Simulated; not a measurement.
One change: `[NH2][GeH2][S]CF` becomes `FBSCF`.

PBE0-D4/def2-TZVP geometries, multiplicity 1. Each molecule was computed in one conformer, which needn't be the lowest.

Scalar relativity is left out up to krypton.

```tsv
property	`[NH2][GeH2][S]CF`
HOMO energy (B3LYP/def2-TZVPP) / eV	-6.97
HOMO–LUMO gap (ωB97M-V/def2-TZVPP) / eV	11.55
LUMO energy (PBE0/def2-TZVPP) / eV	0.30
HOMO–LUMO gap (B3LYP/def2-TZVPP) / eV	6.98
HOMO energy (PBE0/def2-TZVPP) / eV	-7.21
HOMO–LUMO gap (PBE/def2-TZVPP) / eV	5.30
```

Q: What does the change do to each property? (An estimate is asked.)

A: the program gave:
| property | `FBSCF` | shift |
| --- | --- | --- |
| HOMO energy (B3LYP/def2-TZVPP) / eV | -8.10 | -1.13 |
| HOMO–LUMO gap (ωB97M-V/def2-TZVPP) / eV | 11.68 | 0.13 |
| LUMO energy (PBE0/def2-TZVPP) / eV | -0.85 | -1.15 |
| HOMO–LUMO gap (B3LYP/def2-TZVPP) / eV | 7.03 | 0.05 |
| HOMO energy (PBE0/def2-TZVPP) / eV | -8.35 | -1.14 |
| HOMO–LUMO gap (PBE/def2-TZVPP) / eV | 5.32 | 0.02 |

B3LYP here is the variant with VWN-RPA as its local correlation; programs differ in this.

Positive LUMOs are unbound, so they and the gaps depend on the basis.

Wall-clock times of runs on species here (8 to 11 atoms): PBE0-D4/def2-TZVPP single point (2 runs), 3.8 to 7.5 s each; PBE0-D4/def2-TZVP vibrational analysis, 2.3 min. They ran on 2 threads of AMD EPYC 7R13 or Arm Neoverse V1. The hosts were shared, so the times are rough. The program was a development build.
